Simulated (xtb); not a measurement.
O3W, charge +2, singlet, geometry from GFN2-xTB of the parent state (such geometries of metal compounds can be far from the true shape) (a state made from the parent by changing its charge); GFN0-xTB (xtb).

xtb was given this input:
```
$ xtb mol.xyz --gfn 0 --chrg 2 --uhf 0 --json

# file mol.xyz
4

W      0.00000000    -0.00000000     0.00000000
O      1.55326011    -0.32437699    -0.69267094
O     -0.50238238    -0.83765245     1.42953865
O     -1.05087773     1.16202943    -0.73686771
```

Output, abridged:

```
   ID    Z sym.   atoms
    1   74 W      1
    2    8 O      2-4

           -------------------------------------------------
          |                Calculation Setup                |
           -------------------------------------------------

           -------------------------------------------------
          |                 G F N 0 - x T B                 |
           -------------------------------------------------

          ...................................................
          :                      SETUP                      :
          :.................................................:
          :  # basis functions                  22          :
          :  # atomic orbitals                  21          :
          :  # shells                            9          :
          :  # electrons                        22          :
          :  electronic temp.          300.0000000     K    :
          :  accuracy                    1.0000000          :
          :  -> integral cutoff          0.2500000E+02      :
          :  -> integral neglect         0.1000000E-07      :
          ...................................................

         :::::::::::::::::::::::::::::::::::::::::::::::::::::
         ::                     SUMMARY                     ::
         :::::::::::::::::::::::::::::::::::::::::::::::::::::
         :: total energy              -8.394374233754 Eh    ::
         :: gradient norm              0.039051323191 Eh/a0 ::
         :: HOMO-LUMO gap              0.080531189239 eV    ::
         ::.................................................::
         :: H0 energy                -11.222461105224 Eh    ::
         :: repulsion energy           0.047243191032 Eh    ::
         :: electrostat energy         2.781387068337 Eh    ::
         :: -> Gsolv                   0.000000000000 Eh    ::
         ::    -> Gsasa                0.000000000000 Eh    ::
         ::    -> Gshift               0.000000000000 Eh    ::
         :: dispersion energy         -0.000543387899 Eh    ::
         :: short-range corr.          0.000000000000 Eh    ::
         :: add. restraining           0.000000000000 Eh    ::
         :: total charge               2.000000000000 e     ::
         :::::::::::::::::::::::::::::::::::::::::::::::::::::

           -------------------------------------------------
          |                Property Printout                |
[...]
        13                         -0.3003453              -8.1728
        14                         -0.2342515              -6.3743
        15                         -0.2342515              -6.3743
        16                         -0.1101223              -2.9966
        17                         -0.1101223              -2.9966
        18                          0.1181789               3.2158
        19                          0.1841729               5.0116
        20                          0.6232047              16.9583
        21                          0.6232047              16.9583
      -------------------------------------------------------------
                  HL-Gap            0.0029595 Eh            0.0805 eV
             Fermi-level            0.0000000 Eh            0.0000 eV

     #   Z          covCN         q      C6AA      α(0)
     1  74 W        2.489     1.924   282.852    38.626
     2   8 O        0.830     0.025    14.734     5.150
     3   8 O        0.830     0.025    14.734     5.150
     4   8 O        0.830     0.025    14.734     5.150

 Mol. C6AA /au·bohr⁶  :        771.236738
 Mol. C8AA /au·bohr⁸  :      68522.315087
 Mol. α(0) /au        :         54.076831

Wiberg/Mayer (AO) data.
largest (>0.10) Wiberg bond orders for each atom

 ---------------------------------------------------------------------------
     #   Z sym  total        # sym  WBO       # sym  WBO       # sym  WBO
 ---------------------------------------------------------------------------
     1  74 W    4.075 --     4 O    1.358     2 O    1.358     3 O    1.358
     2   8 O    1.680 --     1 W    1.358     3 O    0.161     4 O    0.161
     3   8 O    1.680 --     1 W    1.358     2 O    0.161     4 O    0.161
     4   8 O    1.680 --     1 W    1.358     3 O    0.161     2 O    0.161
 ---------------------------------------------------------------------------

Topologies differ in total number of bonds
Writing topology from bond orders to xtbtopo.mol

 dipole moment from electron density (au)
     X       Y       Z
  -0.0000   0.0000  -0.0000  total (Debye):    0.000

           -------------------------------------------------
          | TOTAL ENERGY               -8.394374233754 Eh   |
          | GRADIENT NORM               0.039051323191 Eh/α |
          | HOMO-LUMO GAP               0.080531189239 eV   |
           -------------------------------------------------

normal termination of xtb
```
